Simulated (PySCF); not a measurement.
## Which setting was changed?

PySCF (NMR shieldings with GIAOs, density fitting), isolated neutral molecules in closed-shell states, PBE0-D3(BJ)/def2-TZVP geometries kept fixed through all settings. Starting from wB97X-D/pcSseg-2, one thing was changed at a time: the functional to B97-2, the functional to KT3, the functional to PBE0.

Changes against wB97X-D/pcSseg-2 in 5 molecules:

```
      molecule  changed to  mean 13C shielding (ppm)  HOMO energy (eV)  mean 1H shielding (ppm)
     Cc1ccccn1       B97-2                      +3.0             +2.04                    +0.06
     Cc1ccccn1         KT3                      +8.5             +3.10                    +0.20
     Cc1ccccn1        PBE0                      +1.2             +1.77                    -0.10
O=C(O)C(F)(F)F       B97-2                      +2.1             +2.24                    +0.06
O=C(O)C(F)(F)F         KT3                      +4.4             +3.52                    +0.31
O=C(O)C(F)(F)F        PBE0                      +0.7             +1.93                    -0.08
     Cc1ccncc1       B97-2                      +3.0             +2.19                    +0.04
     Cc1ccncc1         KT3                      +8.4             +3.25                    +0.18
     Cc1ccncc1        PBE0                      +1.1             +1.91                    -0.11
CC(C)(C)C(=O)F       B97-2                      +0.1             +2.20                    +0.01
CC(C)(C)C(=O)F         KT3                      -0.6             +3.39                    -0.01
CC(C)(C)C(=O)F        PBE0                      +0.1             +1.91                    -0.10
     C#CCCCC#N       B97-2                      +0.7             +2.14                    -0.05
     C#CCCCC#N         KT3                      +2.3             +3.10                    -0.17
     C#CCCCC#N        PBE0                      +0.1             +1.88                    -0.15
```

For `Cc1cccnc1` the wB97X-D/pcSseg-2 run gave mean 13C shielding 58.2 ppm, HOMO energy -9.10 eV, mean 1H shielding 25.92 ppm. The changed runs lost their labels:

```json
{"run": "A", "mean 13C shielding (ppm)": "66.4", "HOMO energy (eV)": "-5.98", "mean 1H shielding (ppm)": "26.11"}
{"run": "B", "mean 13C shielding (ppm)": "61.1", "HOMO energy (eV)": "-7.04", "mean 1H shielding (ppm)": "25.97"}
{"run": "C", "mean 13C shielding (ppm)": "59.3", "HOMO energy (eV)": "-7.32", "mean 1H shielding (ppm)": "25.81"}
```

Which run belongs to which change?

A: KT3; B: B97-2; C: PBE0.

```json
{"run": "A", "change of mean 13C shielding (ppm), here / mean of the others": "+8.2 / +4.6", "change of HOMO energy (eV), here / mean of the others": "+3.12 / +3.27", "change of mean 1H shielding (ppm), here / mean of the others": "+0.19 / +0.10", "next best match": "B97-2"}
{"run": "B", "change of mean 13C shielding (ppm), here / mean of the others": "+2.9 / +1.8", "change of HOMO energy (eV), here / mean of the others": "+2.06 / +2.16", "change of mean 1H shielding (ppm), here / mean of the others": "+0.05 / +0.02", "next best match": "PBE0"}
{"run": "C", "change of mean 13C shielding (ppm), here / mean of the others": "+1.1 / +0.6", "change of HOMO energy (eV), here / mean of the others": "+1.78 / +1.88", "change of mean 1H shielding (ppm), here / mean of the others": "-0.11 / -0.11", "next best match": "B97-2"}
```

Each run is given to the change whose mean effect on the other molecules lies nearest, every quantity measured in units of its scatter between molecules.

Would one quantity have been enough? Give each run to the change with the nearest mean effect on that quantity alone.

mean 13C shielding: 3 of 3 runs rightly; HOMO energy: 3 of 3 runs rightly; mean 1H shielding: 3 of 3 runs rightly.

Only sets that this rule tells apart clearly are shown.

Wall-clock times with 8 to 16 atoms in the input: B97-2/pcSseg-2 NMR shielding (6 runs), 19 to 72 s each; PBE0/pcSseg-2 NMR shielding (6 runs), 21 to 81 s each; wB97X-D/pcSseg-2 NMR shielding (6 runs), 26 s to 1.7 min each; KT3/pcSseg-2 NMR shielding (6 runs), 29 s to 1.8 min each. They ran on one thread of various AMD EPYC, Arm Neoverse and Intel Xeon processors. The times give a sense of scale, and aren't a controlled comparison. The hosts were shared with other jobs.
